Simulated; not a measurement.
The numbers below are computed, except where a source is named.
Fractional charge and spin in the 6s shell of plutonium: the spin-up occupation runs from 0 to 1 and the spin-down occupation from 0 to 1; the fullest corner is Pu2+, [Xe] 4f14 5d10 5f(up 3, down 3) 6p6 6s(up 1, down 1). Level of theory: scalar-relativistic Kohn-Sham, SCAN, spin-polarised, spherical densities, finite nucleus; meta-GGA in the generalised Kohn-Sham scheme; Fermi nuclear charge, rms radius of each element as measured or else 0.836 A^(1/3) + 0.57 fm (a radial shooting solver on a logarithmic mesh with Libxc functionals). Energy (eV) minus the two flat planes that join the four corners (they meet along the diagonal where the two added fractions sum to one electron); zero is where a piecewise linear energy would lie.

down \ up       0    0.25     0.5    0.75       1
0           0.000  -1.338  -1.768  -1.307   0.000
0.25       -1.338  -1.789  -1.352  -0.026  -1.259
0.5        -1.768  -1.352  -0.053  -1.276  -1.672
0.75       -1.307  -0.026  -1.276  -1.670  -1.244
1           0.000  -1.259  -1.672  -1.244   0.000

Corners above the fullest one (they belong to Pu3+ and the next ion): (up 1, down 0) 69.064 eV, (up 0, down 1) 69.064 eV, (up 0, down 0) 151.70 eV. With half an added electron in each spin the energy lies -0.053 eV from the planes, and with half an added electron in spin up alone -1.768 eV. The planes are only a guide here: the flat-plane condition holds for ground states with one frontier orbital, while this shell lies below other occupied shells, so the corners above the fullest one are inner-hole states and not the ground states of those ions.

Cost: 15 timed runs behind this took 0.3 to 0.34 s of wall time each (median 0.32 s), on one thread (processor not recorded).
